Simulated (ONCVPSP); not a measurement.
## Debugging a pseudopotential input (neodymium, ONCVPSP 4.0.1)

Command:

```bash
oncvpsp.x < Nd.dat > Nd.out
```

Input:

```
# ATOM AND REFERENCE CONFIGURATION
# atsym  z   nc   nv     iexc    psfile
  Nd 60.00   10    4        4      upf
#
#   n    l    f
    1    0    2.00
    2    0    2.00
    2    1    6.00
    3    0    2.00
    3    1    6.00
    3    2   10.00
    4    0    2.00
    4    1    6.00
    4    2   10.00
    4    3    3.00
    5    0    2.00
    5    1    6.00
    5    2    1.00
    6    0    1.00
#
# PSEUDOPOTENTIAL AND OPTIMIZATION
# lmax
    2
#
#   l,   rc,      ep,       ncon, nbas, qcut
    0    2.20    0.00    4    8    4.40
    1    2.55    0.00    4    8    5.90
    2    2.50    0.00    3    6    3.30
#
# LOCAL POTENTIAL
# lloc, lpopt,  rc(5),   dvloc0
    4    5    1.55    0.00
#
# VANDERBILT-KLEINMAN-BYLANDER PROJECTORs
# l, nproj, debl
    0    3    0.30
    1    2    1.40
    2    2    1.90
#
# MODEL CORE CHARGE
# icmod, fcfact, rcfact
    3    3.00    1.75
#
# LOG DERIVATIVE ANALYSIS
# epsh1, epsh2, depsh
   -3.00    5.00    0.02
#
# OUTPUT GRID
# rlmax, drl
    1.00    0.01
#
# TEST CONFIGURATIONS
# ncnf
    4
# nvcnf
#   n    l    f
    4
    5    0    2.00
    5    1    6.00
    5    2    1.00
    6    0    2.00
#
    4
    5    0    2.00
    5    1    6.00
    5    2    1.00
    6    0    0.00
#
    4
    5    0    2.00
    5    1    6.00
    5    2    0.00
    6    0    0.00
#
    4
    5    0    2.00
    5    1    6.00
    5    2    1.50
    6    0    1.50
#
```

This is an input that runs to its end, with one change: rlmax set to 1 bohr. The unchanged file is no sound one. Note: ghosts flagged at negative energy: d at -194.9 eV; GHOST(+) flagged for s at 165.7 eV. A true bound ghost makes a file unfit for plane-wave use.

**Question.** How does the run end?

**Answer.** The program refuses the input: "test_data: must have rlmax>rcmax".

```
ONCVPSP  (Optimized Norm-Conservinng Vanderbilt PSeudopotential)
scalar-relativistic version 4.0.1

test_data: must have rlmax>rcmax
ERROR: test_data found   1 ERROR; stopping
```
